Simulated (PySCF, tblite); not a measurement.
Isomers of C4H10NOSi2 (doublet state). Method: GFN2-xTB as coded in tblite; computed harmonic values from a numerical Hessian at the method's own geometry, unscaled. Against measured fundamentals such values can be off by several per cent, at times by over 20. Modes of hydrogen on silicon can be 10 to 20 % off. One conformer each. Open shells enter through the occupations alone, without spin polarisation, and single modes of such species can be off by tens of per cent.

Electronic energies: B3LYP/pcH-1 single points on the GFN2-xTB geometries (PySCF, gas phase).

```
                         SMILES  electronic energy, lowest = 0 (kcal/mol)
     C=[C]OC(=C)N([SiH3])[SiH3]                                      28.4
     C#C[Si@@H](NC)[SiH2]O[CH2]                                      10.4
       O=C/C=[C]\[SiH2]NC[SiH3]                                      15.9
           C#C[Si@H](NC)[SiH]OC                                       0.0
[H]/[C]=C(\OC=C)N([SiH3])[SiH3]                                      42.8
```

**Question.** How do GFN2-xTB zero-point energies change the relative energies?

**Answer.** 
| SMILES | ZPE (kcal/mol) | of it from modes above 1550 cm⁻¹ | electronic (kcal/mol) | with ZPE, lowest = 0 (kcal/mol) | lowest mode (cm⁻¹) | rings |
| --- | --- | --- | --- | --- | --- | --- |
| C#C[Si@H](NC)[SiH]OC | 81.0 | 44.0 | 0.0 | 0.0 | 35 | 0 |
| C#C[Si@@H](NC)[SiH2]O[CH2] | 77.5 | 43.6 | 10.4 | 6.8 | 24 | 0 |
| O=C/C=[C]\[SiH2]NC[SiH3] | 76.1 | 42.6 | 15.9 | 11.1 | 40 | 0 |
| C=[C]OC(=C)N([SiH3])[SiH3] | 74.5 | 41.9 | 28.4 | 21.9 | 36 | 0 |
| [H]/[C]=C(\OC=C)N([SiH3])[SiH3] | 74.4 | 38.7 | 42.8 | 36.2 | 66 | 0 |

The zero-point energies span 6.6 kcal/mol, from `[H]/[C]=C(\OC=C)N([SiH3])[SiH3]` to `C#C[Si@H](NC)[SiH]OC`. The order is unchanged.

**Question.** And how do the electronic energies of GFN2-xTB itself compare?

**Answer.** `C#C[Si@H](NC)[SiH]OC` 4.5; `C#C[Si@@H](NC)[SiH2]O[CH2]` 19.6; `O=C/C=[C]\[SiH2]NC[SiH3]` 32.0; `C=[C]OC(=C)N([SiH3])[SiH3]` 0.0; `[H]/[C]=C(\OC=C)N([SiH3])[SiH3]` 4.8 kcal/mol, lowest = 0. Against the energies above, taken from the same isomer `C#C[Si@H](NC)[SiH]OC`, the largest difference is 42.5 kcal/mol.

**Question.** What do entropy and thermal enthalpy add at 298.15 K and 1 bar (rigid rotor, harmonic oscillator, one conformer each)?

**Answer.** 
```tsv
SMILES	point group	symmetry number	S (cal/(mol K))	H − H(0) (kcal/mol)	ZPE + H − H(0) − TS (kcal/mol)
C#C[Si@H](NC)[SiH]OC	C1	1	117.3	8.87	54.9
O=C/C=[C]\[SiH2]NC[SiH3]	C1	1	111.3	8.18	51.1
C=[C]OC(=C)N([SiH3])[SiH3]	C1	1	107.4	7.95	50.4
[H]/[C]=C(\OC=C)N([SiH3])[SiH3]	C1	1	105.4	7.77	50.8
```

S holds R ln(2S + 1) for the spin.

Not tabulated: `C#C[Si@@H](NC)[SiH2]O[CH2]` (lowest mode only 24 cm⁻¹).

Wall times with 18 atoms in the input: PySCF (5 runs), 2.3 to 3.5 min each. They ran on one thread of various Arm Neoverse and Intel Xeon processors. The hosts were shared with other jobs, which can slow a run.
